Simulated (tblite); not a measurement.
Species: C₁₀H₅ (doublet state).
Numbering: `[CH:1]#[C:2][c:3]1[c:4][c:5]([C:6]#[CH:7])[cH:8][cH:9][cH:10]1` (hydrogens: H11 on C1; H12 on C7; H13 on C8; H14 on C9; H15 on C10)

Computed values, GFN2-xTB/tblite, gas phase, harmonic and unscaled. The method is semi-empirical: single wavenumbers can be off by several per cent or more. Open shells enter through the occupations alone, without spin polarisation, and single modes of such species can be off by tens of per cent.

Harmonic wavenumbers (cm⁻¹): 94.8, 109.7, 129.5, 151.7, 281.2, 330.7, 407.0, 423.6, 449.8, 454.3, 476.0, 523.5, 599.4, 657.7, 661.7, 668.3, 668.8, 701.8, 784.0, 854.2, 901.6, 936.5, 957.0, 1110.0, 1169.6, 1191.8, 1251.4, 1275.8, 1379.9, 1436.0, 1504.5, 1593.2, 2256.2, 2257.4, 3065.5, 3075.1, 3082.6, 3394.5, 3396.9.

A = 2816, B = 910.4, C = 688.0 MHz; mass 125.039 u (most abundant isotopes); point group C2v, symmetry number 2; spin multiplicity 2.

Task: Zero-point energy?

Result: Half the sum of the wavenumbers: 22332 cm⁻¹ = 63.85 kcal/mol.

Task: Entropy at 350 K, 1 bar (ideal gas, RRHO, classical rotation)?

Result: Translation 41.21, rotation 28.69, vibration 28.07, spin (R ln 2) 1.38: S = 99.3 cal/(mol K).

Task: And Cp and H(350 K) − H(0)?

Result: Cp = 41.03 cal/(mol K), of which vibrations give 33.09 (their classical limit is 39 R = 77.5); H(350 K) − H(0) = 8.37 kcal/mol without the zero-point energy, 5.59 from vibrations.

Task: Which modes carry the vibrational entropy at 350 K?

Result: 94.8 cm⁻¹: 3.87; 109.7 cm⁻¹: 3.59; 129.5 cm⁻¹: 3.26; 151.7 cm⁻¹: 2.96; 281.2 cm⁻¹: 1.81; 330.7 cm⁻¹: 1.52 cal/(mol K); the other 33 give 11.06 together.

Task: How do the functions run with temperature in this model?

Result: 
| T (K) | S (cal/(mol K)) | Cp (cal/(mol K)) | H − H(0) (kcal/mol) | G − H(0) (kcal/mol) | ln q(vib) |
| --- | --- | --- | --- | --- | --- |
| 50 | 57.1 | 11.2 | 0.45 | -2.41 | 0.15 |
| 100 | 66.3 | 16.0 | 1.13 | -5.51 | 0.85 |
| 298.15 | 93.1 | 36.5 | 6.36 | -21.41 | 4.91 |
| 373.15 | 102.0 | 42.9 | 9.34 | -28.73 | 6.62 |
| 500 | 115.8 | 51.2 | 15.34 | -42.56 | 9.54 |
| 750 | 138.8 | 61.8 | 29.58 | -74.49 | 15.06 |
| 1000 | 157.5 | 68.3 | 45.90 | -111.59 | 20.09 |

q(vib) and H(0) count from the zero-point level.

Task: What must be added to the electronic energy to get the Gibbs energy at 350 K and 1 bar?

Result: ZPE + [H(350 K) − H(0)] − T·S = 63.85 + 8.37 − 34.77 = 37.45 kcal/mol.

Task: Blend soft modes into free rotors: weight 1/[1 + (100 cm⁻¹/ν̃)⁴] for the oscillator and the rest for a rotor with moment μB/(μ + B), μ = h/(8π²ν), B = 10⁻⁴⁴ kg m². What vibrational entropy results?

Result: 27.18 cal/(mol K) in place of 28.07, which changes −T·S at 350 K by +0.31 kcal/mol.

Hindered rotation and anharmonicity are outside this model.

Run time: the GFN2-xTB harmonic vibrations run behind this (15 atoms in its input) took 0.41 s (wall time) on one thread of Arm Neoverse V2. The host was shared, so the time is rough.
